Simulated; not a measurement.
Cost and result for the atomization energy of C2H6SeSi2 (`[SiH3]C1=C[Se][SiH2]1`) (11 atoms, 11 bonds).

```xyz
11

Si    0.532   -1.259   -1.176
C     0.017   -0.056    0.128
C     0.051   -0.278    1.456
Se   -0.567    1.219    2.498
Si   -0.654    1.668    0.237
H     0.995   -2.516   -0.528
H     1.634   -0.698   -2.003
H    -0.604   -1.566   -2.087
H     0.380   -1.180    1.969
H    -2.022    1.896   -0.291
H     0.239    2.769   -0.204
```

Total charge 0; spin multiplicity 1. Correlated methods include outer-core shells of Se, which these sets cover unevenly. Scalar relativity is left out up to krypton. Geometry: relaxed with PBE0-D4/def2-TZVP. Program: an electronic-structure code. All runs use 4 threads of an Arm Neoverse N1 on a shared host. Times are those of one run each, without the atoms' runs, and a repeat can differ threefold. Electronic energies, without spin–orbit coupling; frozen cores. CCSD(T)/CBS adds CCSD(T) − MP2 in def2-TZVPP to the MP2 limit, and its time is that of the two runs behind it. T1 = 0.012. With those shells the extrapolation isn't a true limit. B3LYP takes the VWN-RPA correlation (the form of Gaussian; ORCA's B3LYP/G).

CCSD(T)/CBS is a level of theory with its own doubt, some kJ/mol a heavy atom from the limit and from the frozen cores, so smaller differences don't rank the functionals.

```json
{"level": "PBE-D4/def2-TZVPP (with forces)", "functions": "278", "wall time": "6 s"}
{"level": "PBE0-D4/def2-TZVPP", "functions": "278", "wall time": "8.5 s"}
{"level": "r2SCAN-D4/def2-TZVPP (with forces)", "functions": "278", "wall time": "13 s"}
{"level": "B3LYP-D4/def2-TZVPP (with forces)", "functions": "278", "wall time": "13 s"}
{"level": "B2PLYP/def2-TZVPP", "functions": "278", "wall time": "15 s"}
{"level": "ωB97X-V/def2-TZVPP", "functions": "278", "wall time": "21 s"}
{"level": "ωB97M-V/def2-TZVPP (with forces)", "functions": "278", "wall time": "31 s"}
{"level": "MP2/def2-QZVPP", "functions": "523", "wall time": "63 s"}
{"level": "CCSD(T)/def2-TZVPP", "functions": "278", "wall time": "9.2 min"}
{"level": "CCSD(T)/CBS(def2)", "functions": "–", "wall time": "10 min"}
```

Question: What atomization energy does each give, and how far from CCSD(T)/CBS? (Best estimate.)

Answer: the program gave:
| level | atomization (kcal/mol) | difference from CCSD(T)/CBS | per bond |
| --- | --- | --- | --- |
| PBE-D4/def2-TZVPP (with forces) | 924.5 | 10.9 | 1.0 |
| PBE0-D4/def2-TZVPP | 913.2 | -0.4 | 0.0 |
| r2SCAN-D4/def2-TZVPP (with forces) | 915.6 | 2.0 | 0.2 |
| B3LYP-D4/def2-TZVPP (with forces) | 909.5 | -4.1 | -0.4 |
| B2PLYP/def2-TZVPP | 898.8 | -14.8 | -1.4 |
| ωB97X-V/def2-TZVPP | 916.9 | 3.3 | 0.3 |
| ωB97M-V/def2-TZVPP (with forces) | 911.6 | -2.0 | -0.2 |
| MP2/def2-QZVPP | 915.1 | 1.5 | 0.1 |
| CCSD(T)/def2-TZVPP | 887.8 | -25.8 | -2.3 |
| CCSD(T)/CBS(def2) | 913.6 | 0.0 | 0.0 |

The D4 term adds +12.9 kcal/mol with B3LYP and +6.8 kcal/mol with PBE0; it sums over pairs of atoms, weighted by their polarisabilities, and B3LYP, whose exchange is more repulsive, gets the larger term. From PBE to PBE0 (25 % exact exchange), in def2-TZVPP and without D4, the atomization energy moves by −10.1 kcal/mol: exact exchange takes away binding that semilocal exchange gives to molecules. In def2-TZVPP, CCSD(T) changes the Hartree–Fock value by +222.0 kcal/mol (the triples alone add +15.9 kcal/mol) and MP2 changes it by +234.0 kcal/mol; breaking electron pairs costs correlation energy, which Hartree–Fock lacks.

For some Ge, Se and Sn compounds the MP2-based and the directly extrapolated limit differ by 10 to 25 kJ/mol.
